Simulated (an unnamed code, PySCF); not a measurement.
Molecule: C₂HCl₂F₃ (charge 0, singlet). 
Structure (B3LYP-D3(BJ)/def2-TZVP (unnamed code) minimum search):
```
C
H 1 1.0852
C 1 1.5365 2 108.21
F 3 1.3330 1 112.62 2 -180.00
F 3 1.3417 4 108.47 1 -121.70
F 3 1.3417 4 108.47 5 -116.60
Cl 1 1.7740 2 107.92 3 -119.31
Cl 1 1.7740 2 107.92 3 119.31
```

PBE beside other levels, property by property. Correlated levels leave the core frozen unless marked. UHF or UKS for open shells. Spin-orbit coupling is left out. Non-relativistic. Basis-set limits of correlation are two-point, X^-3; Hartree-Fock from the larger set. [CCSD(T)-MP2]/basis is that difference in the basis named. Rows marked 298 K are enthalpies with B3LYP-D3(BJ) harmonic zero-point and thermal terms from PySCF. The coupled-cluster column (unnamed code) is a level with limits of its own: RI-MP2/CBS(cc-pV(T+d)Z,cc-pV(Q+d)Z)+[CCSD(T)-MP2]/cc-pV(T+d)Z.

```json
[
 {"property": "C-C bond dissociation enthalpy, 298 K, to F[C](F)F + Cl[CH]Cl (kcal/mol)", "PBE/def2-TZVPD (unnamed code)": "78.8", "r2SCAN-D4/def2-TZVPD (unnamed code + dftd4)": "79.3", "B3LYP-D3(BJ)/def2-TZVPD (unnamed code + dftd3)": "80.4", "CAM-B3LYP/def2-TZVPD (unnamed code)": "80.9", "coupled cluster": "90.8"},
 {"property": "C-F bond dissociation enthalpy, 298 K, to F atom + F[C](F)C(Cl)Cl (kcal/mol)", "PBE/def2-TZVPD (unnamed code)": "122.6", "r2SCAN-D4/def2-TZVPD (unnamed code + dftd4)": "119.8", "B3LYP-D3(BJ)/def2-TZVPD (unnamed code + dftd3)": "117.6", "CAM-B3LYP/def2-TZVPD (unnamed code)": "121.1", "coupled cluster": "126.2"}
]
```

As the rows show:
- C-C bond dissociation enthalpy, 298 K, to F[C](F)F + Cl[CH]Cl: PBE lies 12.0 kcal/mol below coupled cluster.
- C-F bond dissociation enthalpy, 298 K, to F atom + F[C](F)C(Cl)Cl: PBE lies 3.6 kcal/mol below coupled cluster.
